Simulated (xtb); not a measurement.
xtb input (GFN-FF):

```bash
xtb mol.xyz --gfnff --opt tight --chrg 0 --uhf 0
```
mol.xyz:
```
10

B      0.00008518     0.00000407    -0.00000466
N      1.42499878     0.06802877    -0.07800717
N     -0.64316215    -1.24955519     0.25794948
N     -0.78318476     1.18146206    -0.17986851
H      1.93043893     0.92979392    -0.16860263
H      2.01684917    -0.74135226    -0.04747951
H     -0.14120880    -2.09879017     0.44015911
H     -1.63703224    -1.37604437     0.20649762
H     -0.38700289     2.07357360    -0.41124379
H     -1.77303319     1.21324946    -0.01982408
```

Output:

```
           -------------------------------------------------
          |                Calculation Setup                |
           -------------------------------------------------

          ==================== Thresholds ====================
          CN  :   150.00000
          rep :   500.00000
          disp:  2500.00000
          HB1 :   250.00000
          HB2 :   450.00000

          Pauling EN used:
          Z : 1  EN :  2.20
          Z : 5  EN :  2.04
          Z : 7  EN :  3.04
          electric field strengths (au): 0.000

           -------------------------------------------------
          |           Force Field Initialization            |
           -------------------------------------------------

          distances ...
          ----------------------------------------
          generating topology and atomic info file ...
          pair mat ...
          computing topology distances matrix with Floyd-Warshall algo ...
          making topology EEQ charges ...
          #fragments for EEQ constrain: 1
          ----------------------------------------
          generating topology and atomic info file ...
          pair mat ...
          computing topology distances matrix with Floyd-Warshall algo ...
          making topology EEQ charges ...
          #fragments for EEQ constrain: 1
          rings ...
          # BATM   48
          # H in HB   6
          doing iterative Hueckel for 1 subsystem(s) ...

  atom   neighbors  erfCN metchar sp-hybrid imet pi  qest     coordinates
    1  B       3    2.79   0.00         2    0    1   0.158    0.000161    0.000008   -0.000009
    2  N       3    2.79   0.00         3    0    1  -0.310    2.692857    0.128556   -0.147412
    3  N       3    2.79   0.00         3    0    1  -0.310   -1.215400   -2.361317    0.487454
    4  N       3    2.79   0.00         3    0    1  -0.310   -1.480005    2.232640   -0.339902
    5  H       1    0.98   0.00         0    0    0   0.129    3.648001    1.757056   -0.318613
    6  H       1    0.98   0.00         0    0    0   0.129    3.811293   -1.400953   -0.089723
    7  H       1    0.98   0.00         0    0    0   0.129   -0.266846   -3.966139    0.831780
    8  H       1    0.98   0.00         0    0    0   0.129   -3.093543   -2.600347    0.390224
    9  H       1    0.98   0.00         0    0    0   0.129   -0.731329    3.918486   -0.777138
   10  H       1    0.98   0.00         0    0    0   0.129   -3.350547    2.292709   -0.037462

          #atoms :   10
          #bonds :   9
          #angl  :   12
          #tors  :   16
          #nmol  :   1
          #optfrag :   1
           -------------------------------------------------
          |                   G F N - F F                   |
          |          A general generic force-field          |
[...]
 rational function              ...        0 min,  0.000 sec ( 20.065%)

================
 final structure:
================
10
 xtb: 6.7.1
B            0.00123160072947        0.00005879288433       -0.00006741879102
N            1.43217341289614        0.06837127977217       -0.07839992473345
N           -0.64479930340343       -1.25803872992238        0.24140650036089
N           -0.78380879351684        1.18983765146128       -0.16320174480574
H            1.96927344411393        0.89765236192381       -0.24521536612335
H            2.06056718142709       -0.70526966971779        0.02461414789573
H           -0.18377096616689       -2.13877642781540        0.36722820230836
H           -1.63424728017856       -1.40092570401085        0.30986212207510
H           -0.42497328034201        2.10971525442669       -0.33390438897255
H           -1.78389798555889        1.23774508099814       -0.12274626921399

 Bond Distances (Angstroems)
 ---------------------------
B1-N2=1.4347         B1-N3=1.4347         B1-N4=1.4347         N2-B1=1.4347         N2-H5=1.0020         N2-H6=1.0020
N3-B1=1.4347         N3-H7=1.0020         N3-H8=1.0021         N4-B1=1.4347         N4-H9=1.0020         N4-H10=1.0021
H5-N2=1.0020         H6-N2=1.0020         H7-N3=1.0020         H8-N3=1.0021         H9-N4=1.0020         H10-N4=1.0021
 N  H  Rav=1.0020 sigma=0.0000  Rmin=1.0020  Rmax=1.0021     6
 N  B  Rav=1.4347 sigma=0.0000  Rmin=1.4347  Rmax=1.4347     3

 selected bond angles (degree)
 --------------------
N3-B1-N2=120.00                N4-B1-N2=120.00                N4-B1-N3=120.00                H5-N2-B1=125.67
H6-N2-B1=125.67                H6-N2-H5=108.66                H7-N3-B1=125.78                H8-N3-B1=125.53
H8-N3-H7=108.69                H9-N4-B1=125.78                H10-N4-B1=125.53               H10-N4-H9=108.69

 selected dihedral angles (degree)
 ---------------------------------
H5-N2-B1-N3=179.83            H5-N2-B1-N4=359.83            H6-N2-B1-N3=359.83            H6-N2-B1-N4=179.83
H7-N3-B1-N2=359.96            H7-N3-B1-N4=179.96            H8-N3-B1-N2=180.12            H8-N3-B1-N4=  0.12
H9-N4-B1-N2=359.96            H9-N4-B1-N3=179.96            H10-N4-B1-N2=180.12           H10-N4-B1-N3=  0.12
           -------------------------------------------------
          |                Final Singlepoint                |
           -------------------------------------------------
         :::::::::::::::::::::::::::::::::::::::::::::::::::::
         ::                     SUMMARY                     ::
         :::::::::::::::::::::::::::::::::::::::::::::::::::::
         :: total energy              -1.455991179926 Eh    ::
         :: gradient norm              0.000222420566 Eh/a0 ::
         ::.................................................::
         :: bond energy               -1.471157751551 Eh    ::
         :: angle energy               0.004856086339 Eh    ::
         :: torsion energy             0.000000097846 Eh    ::
         :: repulsion energy           0.074528909055 Eh    ::
         :: electrostat energy        -0.061163790798 Eh    ::
         :: dispersion energy         -0.003026865366 Eh    ::
         :: HB energy                  0.000000000000 Eh    ::
         :: XB energy                  0.000000000000 Eh    ::
         :: bonded atm energy         -0.000027865451 Eh    ::
         :: external energy            0.000000000000 Eh    ::
         :: add. restraining           0.000000000000 Eh    ::
         :: total charge              -0.000000000000 e     ::
         :::::::::::::::::::::::::::::::::::::::::::::::::::::

           -------------------------------------------------
          |                Property Printout                |
           -------------------------------------------------

molecular dipole:
                 x           y           z       tot (Debye)
 q only:       -0.001      -0.000       0.000       0.002
           -------------------------------------------------
          |                Geometry Summary                 |
           -------------------------------------------------

      molecular mass/u    :       58.8787822
   center of mass at/Å    :        0.0011248       0.0000537      -0.0000616
  moments of inertia/u·Å² :        0.5757050E+02   0.5758419E+02   0.1151547E+03
rotational constants/cm⁻¹ :        0.2928172E+00   0.2927476E+00   0.1463912E+00

 * 9 selected distances

     #   Z          #   Z                                           value/Å
     1   5 B        2   7 N                                       1.4347116
     1   5 B        3   7 N                                       1.4347388
     1   5 B        4   7 N                                       1.4347388 (max)
     2   7 N        5   1 H                                       1.0020036
     2   7 N        6   1 H                                       1.0020036 (min)
Note: The following floating-point exceptions are signalling: IEEE_UNDERFLOW_FLAG IEEE_DENORMAL
normal termination of xtb
     3   7 N        7   1 H                                       1.0020366
     3   7 N        8   1 H                                       1.0020531
     4   7 N        9   1 H                                       1.0020366
     4   7 N       10   1 H                                       1.0020531

 * 2 distinct bonds (by element types)

   Z      Z             #   av. dist./Å        max./Å        min./Å
   1 H    7 N           6     1.0020311     1.0020531     1.0020036
   5 B    7 N           3     1.4347297     1.4347388     1.4347116

optimized geometry written to: xtbopt.xyz

           -------------------------------------------------
          | TOTAL ENERGY               -1.455991179926 Eh   |
          | GRADIENT NORM               0.000222420566 Eh/α |
           -------------------------------------------------
########################################################################
[WARNING] Runtime exception occurred
-1- gfnff_setup: Could not read topology file.
########################################################################

------------------------------------------------------------------------
------------------------------------------------------------------------
 total:
 SCF:
 ANC optimizer:
```
